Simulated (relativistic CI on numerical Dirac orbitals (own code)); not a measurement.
These numbers are calculated, not measured: Dirac-Coulomb-Breit CI, orbitals from a KLI potential per configuration, model QED (radiative potential, 1s self-energy scaled to tabulated hydrogen-like ionisation energies up to Z = 110 and extrapolated), unscaled Slater integrals (own radial code, finite nucleus).

CI space (outside the closed core [Kr] 4d10 4f14): 5s²5p⁶5d, 5s²5p⁶5f, 5s²5p⁵5d², 5s²5p⁶5g, 5s²5p⁵5d5f, 5s²5p⁶6s, 5s5p⁶5d², 5s²5p⁵5d5g, 5s²5p⁶6p, 5s5p⁶5d5f, 5s²5p⁶6d, 5s²5p⁵5d6s, 5s5p⁶5d5g, 5s²5p⁶6f, 5s²5p⁵5d6p, 5s²5p⁶7s, 5s²5p⁶6g, 5s²5p⁶7p, 5p⁶5d³, 5p⁵5d⁴, 5p⁵5d³5f, 5p⁶5d5f², 5p⁶5f³, 5p⁵5d²5f², 5p⁶5f²5g, 5p⁵5d5f³, 5p⁶5f²6s, 5s5p⁶5f², 5s5p⁵5f³. Double excitations out of closed p, d and f shells are left out; levels of such configurations are missing from the list, as are those of other unlisted configurations, and high levels can miss mixing partners. These lack a partner that the ground configuration has and come out too high: 5s²5p⁵5d5g, 5s²5p⁵5d6s, 5s²5p⁵5d6p, 5s²5p⁶6p, 5s²5p⁶6d.

At this charge energies of transitions that change n are usually good to better than 1 %, and those within a shell (Δn = 0) to a few per cent.

Outline of the computed level scheme of Rg XLIII. Lowest level of each configuration: 5s²5p⁶5d ²D3/2 at 0.000 eV; 5s²5p⁵5d² ⁴D°3/2 at 160.425 eV; 5s²5p⁶5f ²F°5/2 at 257.943 eV; 5s²5p⁶6s ²S1/2 at 333.995 eV; 5s²5p⁶6p ²P°1/2 at 390.007 eV; 5s²5p⁵5d5f ⁴G5/2 at 400.003 eV.

Some strong electric-dipole decays among the lowest 45 levels: 5s²5p⁶5f ²F°5/2 → 5s²5p⁶5d ²D3/2 (3.8e+12 s⁻¹); 5s²5p⁶6p ²P°1/2 → 5s²5p⁶5d ²D3/2 (3.2e+12 s⁻¹); 5s²5p⁵5d² ²D°5/2 → 5s²5p⁶5d ²D5/2 (2.9e+12 s⁻¹); 5s²5p⁶5f ²F°7/2 → 5s²5p⁶5d ²D5/2 (2.5e+12 s⁻¹); 5s²5p⁵5d² ⁴G°5/2 → 5s²5p⁶5d ²D3/2 (2.4e+12 s⁻¹); 5s²5p⁵5d² ²P°1/2 → 5s²5p⁶5d ²D3/2 (2.4e+12 s⁻¹); 5s²5p⁵5d² ²P°3/2 → 5s²5p⁶5d ²D5/2 (2.1e+12 s⁻¹); 5s²5p⁵5d² ²D°3/2 → 5s²5p⁶5d ²D3/2 (2.1e+12 s⁻¹).

LS names give the leading component of a level, which can be under half, so a name can repeat, a term be missing and a line seem to break the LS rules.

Run time: the run behind this took 12 s of wall time on one thread of AMD EPYC 7B13 (Zen 3). The host was shared with other jobs, which can slow a run.
